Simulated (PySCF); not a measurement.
Choosing a molecule for a target property.

Each SMILES stands for a single optimised conformer of the isolated species, non-relativistic unless stated. Electronic properties by PySCF.

The conformers computed, where there is a choice (atom-mapped SMILES and torsion angles):
- `[CH3:1][CH2:2][C@@H:3]([CH3:4])[O:5][C:6]([F:7])([F:8])[CH2:9][F:10]`: C1–C2–C3–C4 68°, C2–C3–O5–C6 113°, C3–O5–C6–F7 -60°, O5–C6–C9–F10 -55°
- `[CH2:1]=[CH:2][CH2:3][SiH2:4][O:5]/[C:6]([C:7]#[N:8])=[CH:9]\[CH3:10]`: C1–C2–C3–Si4 -104°, C2–C3–Si4–O5 45°, C3–Si4–O5–C6 50°, Si4–O5–C6–C7 9°
- `[CH3:1][SiH2:2][PH:3][SiH2:4][C:5]#[C:6][CH:7]([Cl:8])[Cl:9]`: C1–Si2–P3–Si4 33°, Si2–P3–Si4–C5 50°
- `[SiH3:1][O:2][SiH2:3][O:4][SiH2:5][CH:6]([Cl:7])[Cl:8]`: Si1–O2–Si3–O4 -38°, O2–Si3–O4–Si5 26°, Si3–O4–Si5–C6 -13°, O4–Si5–C6–Cl7 -176°
- `[CH3:1][CH2:2][Si@H:3]1[C:4](=[O:5])[CH:6]=[C:7]1/[CH:8]=[N:9]/[CH3:10]`: C1–C2–Si3–C4 -157°, C6–C7–C8–N9 172°
- `[PH2:1][SiH2:2]/[N:3]=[CH:4]/[c:5]1[cH:6][cH:7][cH:8][cH:9][n:10]1`: P1–Si2–N3–C4 0°, N3–C4–C5–C6 2°, H–P1–Si2–N3 -70°, H–P1–Si2–N3 -163°

**Question.** Wanted: HOMO–LUMO gap below 4.5 eV (PBE0/pcSseg-1) and HOMO energy above -6.9 eV (PBE0/pcSseg-1), at GFN2-xTB geometries. Which candidate meets both?
A. `[SiH3]O[SiH2]O[SiH2]C(Cl)Cl`
B. `C/C=C(\O[SiH2]CC=C)C#N`
C. `CC[Si@H]1C(=O)C=C1/C=N/C`
D. `CC[C@@H](C)OC(F)(F)CF`
E. `C[SiH2]P[SiH2]C#CC(Cl)Cl`
F. `CC#C[C@]1(F)[SiH2][Si@@H](F)[SiH2]1`

**Answer.** C. Computed values:
```
                            species  HOMO–LUMO gap  HOMO energy
           CC[Si@H]1C(=O)C=C1/C=N/C        4.14 eV     -6.45 eV
CC#C[C@]1(F)[SiH2][Si@@H](F)[SiH2]1        4.88 eV     -6.78 eV
             C/C=C(\O[SiH2]CC=C)C#N        5.98 eV     -7.04 eV
           C[SiH2]P[SiH2]C#CC(Cl)Cl        6.08 eV     -7.31 eV
        [SiH3]O[SiH2]O[SiH2]C(Cl)Cl        8.00 eV     -8.18 eV
              CC[C@@H](C)OC(F)(F)CF       10.22 eV     -8.80 eV
```

**Question.** Wanted: smallest rotational constant below 0.6 GHz (GFN2-xTB) and dipole moment below 1.7 D (PBE0/pcSseg-1), at GFN2-xTB geometries. Which candidate meets both?
A. `CC#C[C@]1(F)[SiH2][Si@@H](F)[SiH2]1`
B. `C=CC[SiH2]O/C(C#N)=C\C`
C. `CC[C@@H](C)OC(F)(F)CF`
D. `P[SiH2]/N=C/c1ccccn1`
E. `[SiH3]O[SiH2]O[SiH2]C(Cl)Cl`

**Answer.** E. Computed values:
```
                            species  smallest rotational constant  dipole moment
               P[SiH2]/N=C/c1ccccn1                     0.352 GHz         2.31 D
        [SiH3]O[SiH2]O[SiH2]C(Cl)Cl                     0.417 GHz         1.55 D
CC#C[C@]1(F)[SiH2][Si@@H](F)[SiH2]1                     0.502 GHz         3.16 D
              CC[C@@H](C)OC(F)(F)CF                     0.676 GHz         1.85 D
             C=CC[SiH2]O/C(C#N)=C\C                     0.777 GHz         2.97 D
```

Run times: 7 timed runs behind this (PBE0/pcSseg-1 NMR shielding; inputs of 16 to 21 atoms) needed 47 s to 2.5 min of wall time each (median 77 s), on one thread of various Arm Neoverse and Intel Xeon processors. The hosts were shared with other jobs, which can slow a run.
